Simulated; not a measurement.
# Nudged elastic band run: BF₂H₄OP

input.yaml

```yaml
crystal:
  periodic: [false, false, false]
  atoms:
    - { symbol: B, position_ang: [-0.089085, -1.034547, -0.005385] }
    - { symbol: O, position_ang: [-0.430209, -1.788266, 1.042216] }
    - { symbol: H, position_ang: [-1.261884, -1.570255, 1.4356] }
    - { symbol: F, position_ang: [1.037123, -1.254398, -0.623706] }
    - { symbol: F, position_ang: [-0.858091, -0.064018, -0.445403] }
    - { symbol: P, position_ang: [0.176268, 3.736456, 1.430127] }
    - { symbol: H, position_ang: [1.467069, 4.065933, 1.880604] }
    - { symbol: H, position_ang: [0.566856, 3.414622, 0.118526] }
    - { symbol: H, position_ang: [0.204351, 2.412873, 1.906422] }
basis:
  gaussian: { orbitals: def2-mTZVP }
hamiltonian:
  xc: hf
neb:
  order_check: false
  images: 5
  f_tol: 0.03
  max_iterations: 60
  optimiser: fire
  climbing: true
  final_atoms:
    - { symbol: B, position_ang: [0.45773351, 0.8076127, -0.09405748] }
    - { symbol: O, position_ang: [-0.62206648, -0.58416516, 1.92834804] }
    - { symbol: H, position_ang: [-1.25916528, -1.25015345, 1.71435114] }
    - { symbol: F, position_ang: [1.47623366, -0.00897562, -0.11681935] }
    - { symbol: F, position_ang: [-0.57438603, 0.49867796, -0.83747647] }
    - { symbol: P, position_ang: [0.51148456, 2.47117101, 0.90709857] }
    - { symbol: H, position_ang: [1.85386175, 2.79784149, 0.65203281] }
    - { symbol: H, position_ang: [-0.05602944, 3.29462297, -0.08047299] }
    - { symbol: H, position_ang: [-0.97526824, -0.10823192, 2.66599672] }
  initial_path:
    images:
      - { positions_ang: [[-0.089085, -1.034547, -0.005385], [-0.430209, -1.788266, 1.042216], [-1.261884, -1.570255, 1.4356], [1.037123, -1.254398, -0.623706], [-0.858091, -0.064018, -0.445403], [0.176268, 3.736456, 1.430127], [1.467069, 4.065933, 1.880604], [0.566856, 3.414622, 0.118526], [0.204351, 2.412873, 1.906422]] }
      - { positions_ang: [[-0.04953981, -0.68714183, -0.0075422], [-0.28462341, -1.19697902, 1.27742888], [-1.14150262, -1.15356725, 1.64683808], [1.08504579, -0.82246596, -0.63463453], [-0.94024005, -0.04584732, -0.52593701], [0.14168573, 3.18942083, 1.19072035], [1.18297778, 3.42104183, 1.92832268], [0.67062487, 3.23670957, 0.02759949], [0.14796972, 1.97722916, 1.83620527]] }
      - { positions_ang: [[-0.00999463, -0.33973667, -0.0096994], [-0.13903781, -0.60569205, 1.51264175], [-1.02112123, -0.73687951, 1.85807615], [1.13296858, -0.39053391, -0.64556306], [-1.02238911, -0.02767664, -0.60647103], [0.10710346, 2.64238566, 0.9513137], [0.89888657, 2.77615067, 1.97604136], [0.77439374, 3.05879714, -0.06332701], [0.09158844, 1.54158531, 1.76598854]] }
      - { positions_ang: [[0.02955056, 0.0076685, -0.01185661], [0.00654778, -0.01440507, 1.74785463], [-0.90073985, -0.32019176, 2.06931423], [1.18089137, 0.04139813, -0.65649159], [-1.10453816, -0.00950597, -0.68700504], [0.07252118, 2.0953505, 0.71190705], [0.61479535, 2.1312595, 2.02376004], [0.8781626, 2.8808847, -0.15425352], [0.03520716, 1.10594147, 1.69577182]] }
      - { positions_ang: [[0.17227821, 0.27431656, -0.0392569], [-0.20299031, -0.2043251, 1.8080191], [-1.02021499, -0.63017899, 1.9509932], [1.2793388, 0.02460688, -0.47660085], [-0.92782079, 0.15988868, -0.73716218], [0.21884231, 2.220624, 0.77697089], [1.02781749, 2.3534535, 1.56651763], [0.56676526, 3.01879746, -0.12966001], [-0.30161797, 0.70121701, 2.01918012]] }
      - { positions_ang: [[0.31500586, 0.54096463, -0.06665719], [-0.4125284, -0.39424513, 1.86818357], [-1.13969014, -0.94016622, 1.83267217], [1.37778623, 0.00781563, -0.2967101], [-0.75110341, 0.32928332, -0.78731932], [0.36516343, 2.3458975, 0.84203473], [1.44083962, 2.57564749, 1.10927522], [0.25536791, 3.15671022, -0.1050665], [-0.6384431, 0.29649255, 2.34258842]] }
      - { positions_ang: [[0.45773351, 0.8076127, -0.09405748], [-0.62206648, -0.58416516, 1.92834804], [-1.25916528, -1.25015345, 1.71435114], [1.47623366, -0.00897562, -0.11681935], [-0.57438603, 0.49867796, -0.83747647], [0.51148456, 2.47117101, 0.90709857], [1.85386175, 2.79784149, 0.65203281], [-0.05602944, 3.29462297, -0.08047299], [-0.97526824, -0.10823192, 2.66599672]] }
```

Run as:

```bash
$ dft run input.yaml --threads 2 --pin off --max-ram 3072MiB --backend cpu --events-out ev --progress --plain --runs-dir out
```

Output, in part (warnings, iteration lines):

```
NEB end point (image 0): max|allowed force component| = 2.988e-2 eV/Å (the criterion of neb.relax_end_points is 1.000e-2)
NEB end point (image 6): max|allowed force component| = 1.270e-2 eV/Å (the criterion of neb.relax_end_points is 1.000e-2)
NEB iter   1: max|band force component| = 1.259e1 eV/Å  barrier→ = 7.7883 eV  barrier← = 6.3905 eV  Δτ_max = 0.2000 Å  (261 SCF iters)
NEB iter   2: max|band force component| = 3.605e0 eV/Å  barrier→ = 5.6820 eV  barrier← = 4.2843 eV  Δτ_max = 0.0174 Å  (183 SCF iters)
NEB iter   3: max|band force component| = 3.296e0 eV/Å  barrier→ = 5.4068 eV  barrier← = 4.0090 eV  Δτ_max = 0.0321 Å  (192 SCF iters)
NEB iter   4: max|band force component| = 3.113e0 eV/Å  barrier→ = 4.9528 eV  barrier← = 3.5550 eV  Δτ_max = 0.0467 Å  (189 SCF iters)
NEB iter   5: max|band force component| = 2.708e0 eV/Å  barrier→ = 4.4142 eV  barrier← = 3.0164 eV  Δτ_max = 0.0112 Å  (187 SCF iters)
NEB iter   6: max|band force component| = 2.520e0 eV/Å  barrier→ = 4.2794 eV  barrier← = 2.8816 eV  Δτ_max = 0.0217 Å  (190 SCF iters)
NEB iter   7: max|band force component| = 2.235e0 eV/Å  barrier→ = 4.0435 eV  barrier← = 2.6458 eV  Δτ_max = 0.0095 Å  (189 SCF iters)
NEB iter   8: max|band force component| = 2.154e0 eV/Å  barrier→ = 3.9482 eV  barrier← = 2.5504 eV  Δτ_max = 0.0187 Å  (190 SCF iters)
NEB iter   9: max|band force component| = 1.986e0 eV/Å  barrier→ = 3.7734 eV  barrier← = 2.3756 eV  Δτ_max = 0.0272 Å  (190 SCF iters)
NEB iter  10: max|band force component| = 1.714e0 eV/Å  barrier→ = 3.5478 eV  barrier← = 2.1500 eV  Δτ_max = 0.0346 Å  (184 SCF iters)
NEB iter  11: max|band force component| = 1.503e0 eV/Å  barrier→ = 3.3075 eV  barrier← = 1.9097 eV  Δτ_max = 0.0405 Å  (184 SCF iters)
NEB iter  12: max|band force component| = 1.266e0 eV/Å  barrier→ = 3.0867 eV  barrier← = 1.6890 eV  Δτ_max = 0.0444 Å  (184 SCF iters)
NEB iter  13: max|band force component| = 1.139e0 eV/Å  barrier→ = 2.9068 eV  barrier← = 1.5090 eV  Δτ_max = 0.0519 Å  (184 SCF iters)
NEB iter  14: max|band force component| = 1.096e0 eV/Å  barrier→ = 2.7601 eV  barrier← = 1.3623 eV  Δτ_max = 0.0637 Å  (186 SCF iters)
NEB iter  15: max|band force component| = 1.079e0 eV/Å  barrier→ = 2.6558 eV  barrier← = 1.2580 eV  Δτ_max = 0.0778 Å  (183 SCF iters)
NEB iter  16: max|band force component| = 1.091e0 eV/Å  barrier→ = 2.5885 eV  barrier← = 1.1908 eV  Δτ_max = 0.0077 Å  (182 SCF iters)
NEB iter  17: max|band force component| = 1.077e0 eV/Å  barrier→ = 2.5532 eV  barrier← = 1.1554 eV  Δτ_max = 0.0149 Å  (187 SCF iters)
NEB iter  18: max|band force component| = 1.068e0 eV/Å  barrier→ = 2.4989 eV  barrier← = 1.1011 eV  Δτ_max = 0.0223 Å  (188 SCF iters)
NEB iter  19: max|band force component| = 1.091e0 eV/Å  barrier→ = 2.4393 eV  barrier← = 1.0415 eV  Δτ_max = 0.0300 Å  (188 SCF iters)
NEB iter  20: max|band force component| = 1.158e0 eV/Å  barrier→ = 2.3815 eV  barrier← = 0.9838 eV  Δτ_max = 0.0384 Å  (187 SCF iters)
NEB iter  21: max|band force component| = 1.239e0 eV/Å  barrier→ = 2.3318 eV  barrier← = 0.9340 eV  Δτ_max = 0.0473 Å  (186 SCF iters)
NEB iter  22: max|band force component| = 1.293e0 eV/Å  barrier→ = 2.2851 eV  barrier← = 0.8873 eV  Δτ_max = 0.0628 Å  (186 SCF iters)
NEB iter  23: max|band force component| = 1.285e0 eV/Å  barrier→ = 2.2241 eV  barrier← = 0.8264 eV  Δτ_max = 0.0813 Å  (184 SCF iters)
NEB iter  24: max|band force component| = 1.195e0 eV/Å  barrier→ = 2.1447 eV  barrier← = 0.7470 eV  Δτ_max = 0.1025 Å  (184 SCF iters)
NEB iter  25: max|band force component| = 1.054e0 eV/Å  barrier→ = 2.0517 eV  barrier← = 0.6539 eV  Δτ_max = 0.1262 Å  (185 SCF iters)
NEB iter  26: max|band force component| = 9.050e-1 eV/Å  barrier→ = 1.9613 eV  barrier← = 0.5635 eV  Δτ_max = 0.1525 Å  (183 SCF iters)
NEB iter  27: max|band force component| = 1.004e0 eV/Å  barrier→ = 1.8874 eV  barrier← = 0.4896 eV  Δτ_max = 0.1801 Å  (183 SCF iters)
NEB iter  28: max|band force component| = 1.059e0 eV/Å  barrier→ = 1.8471 eV  barrier← = 0.4493 eV  Δτ_max = 0.2000 Å  (182 SCF iters)
NEB iter  29: max|band force component| = 1.189e0 eV/Å  barrier→ = 1.8650 eV  barrier← = 0.4673 eV  Δτ_max = 0.0333 Å  (182 SCF iters)
NEB iter  30: max|band force component| = 1.667e0 eV/Å  barrier→ = 1.8207 eV  barrier← = 0.4230 eV  Δτ_max = 0.0117 Å  (185 SCF iters)
NEB iter  31: max|band force component| = 1.016e0 eV/Å  barrier→ = 1.7934 eV  barrier← = 0.3956 eV  Δτ_max = 0.0139 Å  (186 SCF iters)
NEB iter  32: max|band force component| = 1.149e0 eV/Å  barrier→ = 1.7884 eV  barrier← = 0.3907 eV  Δτ_max = 0.0071 Å  (185 SCF iters)
NEB iter  33: max|band force component| = 9.932e-1 eV/Å  barrier→ = 1.7737 eV  barrier← = 0.3759 eV  Δτ_max = 0.0134 Å  (188 SCF iters)
NEB iter  34: max|band force component| = 9.386e-1 eV/Å  barrier→ = 1.7654 eV  barrier← = 0.3677 eV  Δτ_max = 0.0062 Å  (186 SCF iters)
NEB iter  35: max|band force component| = 9.295e-1 eV/Å  barrier→ = 1.7570 eV  barrier← = 0.3593 eV  Δτ_max = 0.0124 Å  (187 SCF iters)
NEB iter  36: max|band force component| = 9.104e-1 eV/Å  barrier→ = 1.7502 eV  barrier← = 0.3524 eV  Δτ_max = 0.0059 Å  (187 SCF iters)
NEB iter  37: max|band force component| = 8.924e-1 eV/Å  barrier→ = 1.7443 eV  barrier← = 0.3465 eV  Δτ_max = 0.0118 Å  (188 SCF iters)
NEB iter  38: max|band force component| = 8.613e-1 eV/Å  barrier→ = 1.7377 eV  barrier← = 0.3399 eV  Δτ_max = 0.0174 Å  (186 SCF iters)
NEB iter  39: max|band force component| = 8.214e-1 eV/Å  barrier→ = 1.7280 eV  barrier← = 0.3302 eV  Δτ_max = 0.0225 Å  (186 SCF iters)
NEB iter  40: max|band force component| = 7.760e-1 eV/Å  barrier→ = 1.7152 eV  barrier← = 0.3174 eV  Δτ_max = 0.0275 Å  (187 SCF iters)
NEB iter  41: max|band force component| = 7.392e-1 eV/Å  barrier→ = 1.7045 eV  barrier← = 0.3068 eV  Δτ_max = 0.0319 Å  (187 SCF iters)
NEB iter  42: max|band force component| = 7.122e-1 eV/Å  barrier→ = 1.7004 eV  barrier← = 0.3026 eV  Δτ_max = 0.0400 Å  (187 SCF iters)
NEB iter  43: max|band force component| = 6.746e-1 eV/Å  barrier→ = 1.6981 eV  barrier← = 0.3003 eV  Δτ_max = 0.0505 Å  (185 SCF iters)
NEB iter  44: max|band force component| = 6.178e-1 eV/Å  barrier→ = 1.6947 eV  barrier← = 0.2969 eV  Δτ_max = 0.0630 Å  (184 SCF iters)
NEB iter  45: max|band force component| = 5.333e-1 eV/Å  barrier→ = 1.6900 eV  barrier← = 0.2922 eV  Δτ_max = 0.0767 Å  (182 SCF iters)
NEB iter  46: max|band force component| = 5.135e-1 eV/Å  barrier→ = 1.6839 eV  barrier← = 0.2861 eV  Δτ_max = 0.0919 Å  (183 SCF iters)
NEB iter  47: max|band force component| = 5.429e-1 eV/Å  barrier→ = 1.6814 eV  barrier← = 0.2836 eV  Δτ_max = 0.1076 Å  (183 SCF iters)
NEB iter  48: max|band force component| = 6.227e-1 eV/Å  barrier→ = 1.7050 eV  barrier← = 0.3072 eV  Δτ_max = 0.1233 Å  (182 SCF iters)
NEB iter  49: max|band force component| = 1.810e0 eV/Å  barrier→ = 1.7662 eV  barrier← = 0.3684 eV  Δτ_max = 0.0423 Å  (182 SCF iters)
NEB iter  50: max|band force component| = 3.595e0 eV/Å  barrier→ = 1.8261 eV  barrier← = 0.4284 eV  Δτ_max = 0.0213 Å  (182 SCF iters)
NEB iter  51: max|band force component| = 6.925e-1 eV/Å  barrier→ = 1.7444 eV  barrier← = 0.3466 eV  Δτ_max = 0.0238 Å  (186 SCF iters)
NEB iter  52: max|band force component| = 2.528e0 eV/Å  barrier→ = 1.7853 eV  barrier← = 0.3875 eV  Δτ_max = 0.0038 Å  (185 SCF iters)
NEB iter  53: max|band force component| = 2.096e0 eV/Å  barrier→ = 1.7708 eV  barrier← = 0.3730 eV  Δτ_max = 0.0068 Å  (187 SCF iters)
NEB iter  54: max|band force component| = 1.298e0 eV/Å  barrier→ = 1.7520 eV  barrier← = 0.3542 eV  Δτ_max = 0.0087 Å  (188 SCF iters)
NEB iter  55: max|band force component| = 5.252e-1 eV/Å  barrier→ = 1.7422 eV  barrier← = 0.3444 eV  Δτ_max = 0.0084 Å  (185 SCF iters)
NEB iter  56: max|band force component| = 7.614e-1 eV/Å  barrier→ = 1.7472 eV  barrier← = 0.3495 eV  Δτ_max = 0.0003 Å  (187 SCF iters)
NEB iter  57: max|band force component| = 7.194e-1 eV/Å  barrier→ = 1.7467 eV  barrier← = 0.3490 eV  Δτ_max = 0.0007 Å  (187 SCF iters)
NEB iter  58: max|band force component| = 6.665e-1 eV/Å  barrier→ = 1.7458 eV  barrier← = 0.3481 eV  Δτ_max = 0.0009 Å  (187 SCF iters)
NEB iter  59: max|band force component| = 6.238e-1 eV/Å  barrier→ = 1.7447 eV  barrier← = 0.3470 eV  Δτ_max = 0.0012 Å  (188 SCF iters)
NEB iter  60: max|band force component| = 5.700e-1 eV/Å  barrier→ = 1.7436 eV  barrier← = 0.3458 eV  Δτ_max = 0.0013 Å  (188 SCF iters)
Error: NEB band did not converge after 60 iterations: max|band force component| = 5.70e-1 eV/Å (threshold 3.0e-2); raise `neb.max_iterations` in a new run, which can start from the last band evaluated (`neb.initial_path`, with `crystal.atoms` and `neb.final_atoms` set to its first and last images), …
```

It did not converge within its limit. The band didn't meet its force threshold, so its energies are provisional: the largest band force was still 0.57 eV/Å, and over the last iterations the top stayed at 1.75 eV. Neighbouring images lie up to 2.3 Å apart, so the band is torn or far too coarse. The orbitals stay closed-shell, which can raise the energy where a bond breaks towards radicals; this wasn't checked here.

Final band (atoms are numbered from 1 in the order of the input):

| image | path coordinate (Å) | energy (eV) | B1–O2 (Å) | P6–H9 (Å) | B1–P6 (Å) |
| --- | --- | --- | --- | --- | --- |
| 0 | 0.00 | 0.00 | 1.33 | 1.41 | 4.99 |
| 1 | 2.18 | 0.08 | 1.33 | 1.40 | 3.68 |
| 2 | 4.42 | 0.84 | 1.35 | 1.42 | 2.75 |
| 3 | 6.74 | 1.74 | 1.87 | 2.91 | 1.99 |
| 4 | 8.89 | 1.65 | 1.87 | 3.05 | 1.99 |
| 5 | 10.91 | 1.56 | 2.28 | 2.95 | 1.96 |
| 6 | 12.88 | 1.40 | 2.68 | 3.46 | 1.94 |

The run took 6.1 min on 2 threads of Arm Neoverse V2, on a shared host, peak memory 0.24 GiB.
